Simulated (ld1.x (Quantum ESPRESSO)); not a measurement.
# Building the ultrasoft potential for radium (Ra) (LDA (PZ), scalar-relativistic).

ld1.x (Quantum ESPRESSO) 7.5 input, shortened:

```
&input
   title='Ra', zed=88., rel=1, dft='PZ', iswitch=3,
   config='[Rn] 6d0 7s1 7p0'
 /
 &inputp
   pseudotype=3, tm=.true., lloc=-1, rcloc=4.30,
   nlcc=.true., new_core_ps=.true., rcore=3.50,
   which_augfun='PSQ', rmatch_augfun_nc=.true.
 /
6
7S  1  0   1.00   0.00  3.10  4.30  0.0
7S  1  0   0.00  -0.10  3.10  4.30  0.0
7P  2  1   0.00   0.00  3.65  3.85  0.0
7P  2  1   0.00   0.40  3.65  3.85  0.0
6D  3  2   0.00   0.00  3.55  4.25  0.0
6D  3  2   0.00   1.70  3.55  4.25  0.0
 &test
   configts(1)='6d0 7s1 7p0'
 /
```

All-electron outer shells of the reference configuration (LDA (PZ), scalar-relativistic, ld1.x):

```csv
shell,level (eV),outermost node (bohr),outermost maximum (bohr)
6p,-22.37,0.98,1.82
7s,-7.96,1.98,3.80
6d,-6.33,1.22,2.85
7p,-4.78,2.50,5.00
```

Does the generator finish with these settings?

No. ld1.x (Quantum ESPRESSO) 7.5 stopped with "run_pseudo: Errors in PS-KS equation": the pseudo-atom solver did not find the valence states with the expected number of nodes, which is the usual sign of a ghost state. Before that it printed "Warning: n=1, l=0 expected 0 nodes, found 1".

Run time: the calculation behind this lasted 0.46 s of wall time on one thread (processor not recorded).
